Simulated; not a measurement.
`N#C[SiH2][SiH2]Cl` + `C=N` → `C=NC#N` + `[SiH3][SiH2]Cl` at 700 K and 1 bar (substitution at a C–Si bond).

Gas-phase electronic energies from the program, PBE0-D4/def2-TZVP geometries. CCSD(T)/CBS is the MP2 limit (def2-TZVPP, def2-QZVPP) plus CCSD(T) − MP2 in def2-TZVPP, frozen cores. This one scheme is used for every species. Each species was taken in one conformer, which may not be the lowest.

| species | CCSD(T)/CBS energy (Eh) | H − E (kJ/mol) | S (J/(mol·K)) |
| --- | --- | --- | --- |
| `N#C[SiH2][SiH2]Cl` | -1133.12837 | 196.2 | 490.0 |
| `C=N` | -94.52360 | 135.6 | 268.6 |
| `C=NC#N` | -186.64420 | 146.1 | 330.7 |
| `[SiH3][SiH2]Cl` | -1040.97629 | 178.3 | 420.2 |

H − E and S are ideal-gas, rigid-rotor, harmonic terms from PBE0-D4/def2-TZVP, for one conformer and one mirror image of each species. 1 Eh = 2625.50 kJ/mol, R = 8.31446 J/(mol·K).

Task: By hand: ΔE, ΔH, ΔS and ΔG.

Result: ΔE = (-186.64420) + (-1040.97629) − (-1133.12837) − (-94.52360) = 0.03148 Eh = 82.7 kJ/mol. Δ(H − E) = 146.1 + 178.3 − 196.2 − 135.6 = -7.4, so ΔH = 75.3 kJ/mol. ΔS = 330.7 + 420.2 − 490.0 − 268.6 = -7.7 J/(mol·K). ΔG = 75.3 − 700 × (-7.7)/1000 = 80.7 kJ/mol.

Task: By hand: the equilibrium constant, and the temperature at which ΔG would vanish if ΔH and ΔS stayed fixed.

Result: log₁₀ K = −ΔG/(RT ln 10) = -6.0. ΔH and −TΔS have one sign here, so there is no such temperature.

The number of gas molecules stays the same, so ΔS is small and ΔH decides. A doubt of 5 kJ/mol in ΔE shifts log₁₀ K by 0.4 here. Other conformers and mirror images would add mixing entropy, several J/(mol·K) or more a flexible species. Modes under 60 cm⁻¹, often nearly free rotors, make the harmonic entropy too high. These are equilibria of isolated gas molecules and say nothing of rates. Largest T1 diagnostic: 0.016 (customary marks: 0.02 for closed shells, 0.045 for open ones).

ΔS is within the doubt of such terms, so its sign, and with it that verdict, could turn.

Wall times of runs on species here (5 to 9 atoms): PBE0-D4/def2-TZVPP single point (4 runs), 0.8 to 3.3 s each on 2 to 4 threads; MP2/def2-QZVPP single point (3 runs), 9 to 18 s each on 2 to 4 threads; PBE0-D4/def2-TZVP relaxation (4 runs), 8.5 to 29 s each on 2 to 4 threads; CCSD(T)/def2-QZVPP single point, 21 s on 2 threads; CCSD(T)/def2-TZVPP single point (4 runs), 2.5 s to 1.7 min each on 2 to 4 threads; PBE0-D4/def2-TZVP vibrational analysis (4 runs), 11 s to 1.8 min each on 2 to 4 threads. The processor was Arm Neoverse V2 (where recorded). Some hosts were shared, and the program was a development build.
